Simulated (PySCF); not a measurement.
# Computed structure and properties of Nd(OCH3)3

System: Nd(OCH3)3 (singlet in the valence; each metal's 4f electrons, 3 of them, lie in its core potential, out of spins and levels); start: displaced along the imaginary mode (C3). Method: PySCF 2.14.0, RKS TPSS, Nd lcecp-1-SVP with ECP49, O def2-SVP, C def2-SVP, H def2-SVP; non-relativistic Hamiltonian with scalar-relativistic core potentials where named; density fitting; no spin-orbit coupling.

Input of the relaxation:

```python
mol = gto.M(atom='''
Nd    -0.00000    -0.00000     0.00432
O      2.13113     0.00449    -0.00189
C      3.52766    -0.00146    -0.01139
H      3.93423     0.72322    -0.78706
H      3.94154     0.31054     1.00013
H      3.93770    -1.03487    -0.25000
O     -1.06945     1.84337    -0.00189
C     -1.76257     3.05578    -0.01139
H     -2.59344     3.04553    -0.78706
H     -2.23970     3.25820     1.00013
H     -1.07263     3.92758    -0.25000
O     -1.06168    -1.84786    -0.00189
C     -1.76510    -3.05432    -0.01139
H     -1.34079    -3.76875    -0.78706
H     -1.70184    -3.56874     1.00013
H     -2.86507    -2.89271    -0.25000''',
    basis={'Nd': 'lcecp-1-SVP', 'O': 'def2-SVP', 'C': 'def2-SVP', 'H': 'def2-SVP'},
    ecp={'Nd': 'lcecp-1-SVP'},
    charge=0, spin=0)
mf = dft.RKS(mol, xc='TPSS')
mf.grids.atom_grid = (50, 194)  # f atoms: unpruned, at least (60, 302)
mf = mf.density_fit()  # fitting sets: Nd AutoAux, O def2-universal-JKFIT, C def2-universal-JKFIT, H def2-universal-JKFIT
mf.conv_tol = 1e-08; mf.max_cycle = 55
mf.kernel(dm0)  # dm0: converged density of the start geometry
# quasi-Newton relaxation in Cartesian coordinates to a largest gradient under 0.00045 Eh/bohr, steps kept in the point group
```

Run from Python with OMP_NUM_THREADS=4; the lines above give its settings. Where DIIS fails, smearing, a level shift and second-order steps follow.
It took 29 s on 4 threads of Intel(R) Xeon(R) 6975P-C (Granite Rapids), on a shared host, from the converged density of the start.

Course of the relaxation:

```csv
step,energy above end (eV),largest force component within the symmetry (eV/Å)
0,0.0897,0.700
1,0.0013,0.127
2,0.0001,0.037
3,0.0000,0.004
```

Relaxed geometry (C3):

```xyz
16

Nd    0.0000    0.0000    0.0181
O     2.1310    0.0055    0.0027
C     3.5275   -0.0008   -0.0124
H     3.9322    0.7042   -0.7706
H     3.9461    0.3033    0.9713
H     3.9343   -1.0089   -0.2458
O    -1.0702    1.8428    0.0027
C    -1.7630    3.0553   -0.0124
H    -2.5760    3.0533   -0.7706
H    -2.2357    3.2657    0.9713
H    -1.0935    3.9116   -0.2458
O    -1.0608   -1.8482    0.0027
C    -1.7645   -3.0545   -0.0124
H    -1.3563   -3.7575   -0.7706
H    -1.7103   -3.5691    0.9713
H    -2.8409   -2.9028   -0.2458
```

| contact | Å |
| --- | --- |
| Nd1–O2 (OCH3) | 2.131 |
| Nd1–O7 (OCH3) | 2.131 |
| Nd1–O12 (OCH3) | 2.131 |

On the finer grid (75, 302):

* HOMO: -5.45 eV
* LUMO: -1.89 eV
* Dipole about the centre of mass: 0.10 D
* Set of Mulliken populations of Nd1 outside the core potential: s 2.11, p 6.26, d 1.42, f 0.10
* D3(BJ) dispersion energy (not in the energies): -0.332 eV

| atom | Mulliken (e) | Löwdin (e) | spin (e) |
| --- | --- | --- | --- |
| Nd1 | 1.12 | 0.73 | 0.00 |
| O2 | -0.57 | -0.33 | 0.00 |
| C3 | 0.19 | 0.07 | 0.00 |
| H4 | 0.00 | 0.00 | 0.00 |
| H5 | 0.00 | 0.00 | 0.00 |
| H6 | 0.00 | 0.00 | 0.00 |
| O7 | -0.57 | -0.33 | 0.00 |
| C8 | 0.19 | 0.07 | 0.00 |
| H9 | 0.00 | 0.00 | 0.00 |
| H10 | 0.00 | 0.00 | 0.00 |
| H11 | 0.00 | 0.00 | 0.00 |
| O12 | -0.57 | -0.33 | 0.00 |
| C13 | 0.19 | 0.07 | 0.00 |
| H14 | 0.00 | 0.00 | 0.00 |
| H15 | 0.00 | 0.00 | 0.00 |
| H16 | 0.00 | 0.00 | 0.00 |

The 4f levels lie in the core potential and are missing. Their spin isn't counted.

No frequency check is given here. The steps kept the symmetry C3 of the start, so a lower state may lie off it.

Taking off one OCH3 (charge -1, singlet; the rest: singlet) in vacuum, both parts rigid, costs 9.53 eV; the small basis without counterpoise inflates it. Most of it is the attraction of opposite charges; other ways to part are cheaper, and one spin state was tried for the rest.

Rigid scan of OCH3 along the line from its metal, all other atoms held (where the atom bridges, its other bond changes as well):

| distance to O2 (Å) | energy (eV) |
| --- | --- |
| 1.83 | 1.207 |
| 1.93 | 0.462 |
| 2.03 | 0.100 |
| 2.13 | 0.000 |
| 2.23 | 0.075 |
| 2.33 | 0.264 |
| 2.53 | 0.818 |
| 2.83 | 1.764 |
| 3.23 | 2.878 |

One start shape was tried, so this needn't be the lowest isomer.

An lcecp potential fixes the number of 4f electrons, so in runs with it no electron can move into or out of that shell.
